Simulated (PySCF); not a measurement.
Isomers of C4H10ClNSi2, mass 163.004 u with the commonest isotopes. Level of theory: PBE0/pcSseg-1 in PySCF (dipole) on a GFN2-xTB geometry, gas phase. One conformer each, none proved a minimum here; rigid rotors.

Question: Order these by dipole moment, largest first.
A. `[N:1]#[C:2][CH2:3][Si@@H:4]([Cl:5])[CH2:6][CH2:7][SiH3:8]` with C2–C3–Si4–Cl5 -72°, C3–Si4–C6–C7 -174°, Si4–C6–C7–Si8 179°
B. `[N:1]#[C:2][SiH2:3][SiH2:4][CH2:5][CH2:6][CH2:7][Cl:8]` with C2–Si3–Si4–C5 35°, Si3–Si4–C5–C6 178°, Si4–C5–C6–C7 -179°, C5–C6–C7–Cl8 -179°
C. `[CH3:1][Si@@H:2]([CH2:3][C:4]#[N:5])[SiH2:6][CH2:7][Cl:8]` with C1–Si2–C3–C4 75°, C1–Si2–Si6–C7 -143°, Si2–Si6–C7–Cl8 -53°

Answer: A (4.14 D), B (3.32 D), C (3.04 D).

Question: Order these by rotational constant C, largest first.
A. `[N:1]#[C:2][SiH2:3][SiH2:4][CH2:5][CH2:6][CH2:7][Cl:8]` with C2–Si3–Si4–C5 35°, Si3–Si4–C5–C6 178°, Si4–C5–C6–C7 -179°, C5–C6–C7–Cl8 -179°
B. `[CH3:1][Si@@H:2]([CH2:3][C:4]#[N:5])[SiH2:6][CH2:7][Cl:8]` with C1–Si2–C3–C4 75°, C1–Si2–Si6–C7 -143°, Si2–Si6–C7–Cl8 -53°
C. `[N:1]#[C:2][CH2:3][Si@@H:4]([Cl:5])[CH2:6][CH2:7][SiH3:8]` with C2–C3–Si4–Cl5 -72°, C3–Si4–C6–C7 -174°, Si4–C6–C7–Si8 179°

Answer: B (695.8 MHz), C (496.8 MHz), A (318.0 MHz).

Question: Order these by radius of gyration √(Σ m r²/M), largest first.
A. `[N:1]#[C:2][SiH2:3][SiH2:4][CH2:5][CH2:6][CH2:7][Cl:8]` with C2–Si3–Si4–C5 35°, Si3–Si4–C5–C6 178°, Si4–C5–C6–C7 -179°, C5–C6–C7–Cl8 -179°
B. `[CH3:1][Si@@H:2]([CH2:3][C:4]#[N:5])[SiH2:6][CH2:7][Cl:8]` with C1–Si2–C3–C4 75°, C1–Si2–Si6–C7 -143°, Si2–Si6–C7–Cl8 -53°
C. `[N:1]#[C:2][CH2:3][Si@@H:4]([Cl:5])[CH2:6][CH2:7][SiH3:8]` with C2–C3–Si4–Cl5 -72°, C3–Si4–C6–C7 -174°, Si4–C6–C7–Si8 179°

Answer: A (3.140 Å), C (2.594 Å), B (2.281 Å).

```csv
SMILES,point group,Ia (u·Å²),Ib (u·Å²),Ic (u·Å²),κ,μa (D),μb (D),μc (D)
N#C[SiH2][SiH2]CCCCl,C1,202.86,1422.46,1589.03,-0.97,0.94,3.04,0.95
N#CC[Si@@H](Cl)CC[SiH3],C1,341.92,835.30,1017.26,-0.78,0.82,1.64,3.71
C[Si@@H](CC#N)[SiH2]CCl,C1,364.20,605.73,726.30,-0.60,1.10,2.50,1.33
```

Time and hardware: 3 timed runs behind this (PBE0/pcSseg-1 NMR shielding; inputs of 18 atoms) took 57 to 93 s of wall time each, on one thread of various AMD EPYC and Arm Neoverse processors. The hosts were shared with other jobs, which can slow a run.
